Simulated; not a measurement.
`C[O][In]([OH])[Br]` + `C[O][GaH][O]C` → `[OH][InH][Br]` + `C[O][Ga]([O]C)[O]C`  (redistribution)

Isolated molecules relaxed with PBE0-D4/def2-TZVP; ΔE leaves out vibrations. CCSD(T)/CBS is the MP2 limit (def2-TZVPP, def2-QZVPP) plus CCSD(T) − MP2 in def2-TZVPP, frozen cores. DFT in def2-TZVPP. B3LYP here is the variant with VWN-RPA as its local correlation; programs differ in this. Elements past krypton have def2 core potentials. For Br, Ga, In outer-core shells are correlated without core-valence functions, which leaves a few kJ/mol of doubt a bond. Scalar relativity is left out up to krypton. One conformer a species, not always the lowest.

```
             level  ΔE (kJ/mol)  difference from CCSD(T)/CBS
            PBE-D4        -21.6                          3.0
         r2SCAN-D4        -27.0                         -2.4
           PBE0-D4        -29.4                         -4.8
          B3LYP-D4        -27.6                         -3.0
           ωB97X-V        -29.6                         -5.0
           ωB97M-V        -29.0                         -4.4
            B2PLYP        -27.6                         -3.0
               PBE        -20.7                          3.9
            r2SCAN        -26.6                         -2.0
              PBE0        -28.7                         -4.1
             B3LYP        -26.5                         -1.9
     HF/def2-TZVPP        -40.5                        -15.9
    MP2/def2-TZVPP        -31.6                         -7.0
SCS-MP2/def2-TZVPP        -32.2                         -7.6
   CCSD/def2-TZVPP        -35.3                        -10.7
CCSD(T)/def2-TZVPP        -32.4                         -7.8
     HF/def2-QZVPP        -39.6                        -15.0
    MP2/def2-QZVPP        -26.8                         -2.2
SCS-MP2/def2-QZVPP        -27.9                         -3.3
      HF/CBS(def2)        -39.4                        -14.8
     MP2/CBS(def2)        -23.8                          0.8
    CCSD/CBS(def2)        -27.5                         -2.9
       CCSD(T)/CBS        -24.6                            0
```

Largest T1 diagnostic among the species: 0.015.

In def2-TZVPP, CCSD(T) changes the Hartree–Fock value by +8.0 kJ/mol (the triples alone add +2.8 kJ/mol) and MP2 changes it by +8.9 kJ/mol. From PBE to PBE0 (25 % exact exchange), in def2-TZVPP and without D4, ΔE moves by −8.0 kJ/mol.

CCSD(T)/CBS has its own doubt, a few kJ/mol and more with outer-core shells, so smaller differences from it don't rank the levels.

Wall-clock times of runs on species here (5 to 16 atoms): PBE-D4/def2-TZVPP single point (4 runs), 2.6 to 7.5 s each on 2 to 4 threads, plus one NVIDIA H100 GPU for one of the runs; r2SCAN-D4/def2-TZVPP single point (4 runs), 5.5 to 8.5 s each on 2 to 4 threads, plus one NVIDIA H100 GPU for one of the runs; MP2/def2-QZVPP single point (4 runs), 4.2 to 30 s each on 2 to 4 threads, plus one NVIDIA H100 GPU for 2 of the runs; PBE0-D4/def2-TZVP vibrational analysis (3 runs), 70 s to 3.3 min each on 2 to 4 threads, plus one NVIDIA H100 GPU for one of the runs. They ran on AMD EPYC 7R13 or Arm Neoverse V2 (where recorded). Some hosts and some GPUs were shared, and the program was a development build.
